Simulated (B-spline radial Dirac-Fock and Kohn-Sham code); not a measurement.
# Scattering functions of At⁶⁰⁺

System: At⁶⁰⁺, 1s2 2s2 2p6 3s2 3p6 3d7.

The computed values come from a B-spline atomic structure program: relativistic Hartree-Fock (Dirac-Fock) wave functions, averaged over the configuration. f₀ is the Fourier transform of the spherical electron density, S the Waller-Hartree incoherent function, and s = sin θ/λ.

```
s (Å⁻¹)      f₀       S
      0  25.000   0.000
   0.04  24.995   0.005
   0.05  24.992   0.007
   0.06  24.988   0.010
   0.07  24.984   0.014
   0.09  24.974   0.023
   0.11  24.961   0.035
   0.14  24.936   0.057
   0.17  24.906   0.083
   0.21  24.857   0.127
   0.26  24.781   0.194
   0.33  24.648   0.311
   0.41  24.460   0.477
   0.51  24.171   0.730
   0.63  23.750   1.096
   0.78  23.120   1.641
   0.98  22.122   2.491
   1.22  20.738   3.648
   1.51  18.889   5.159
   1.88  16.436   7.113
   2.35  13.480   9.434
   2.92  10.508  11.832
   3.63   7.951  14.177
```

f₀ starts at the number of electrons, 25, and has fallen to half at s ≈ 2.54 Å⁻¹. The sum of ⟨r²⟩ over the electrons is 0.4426 bohr².
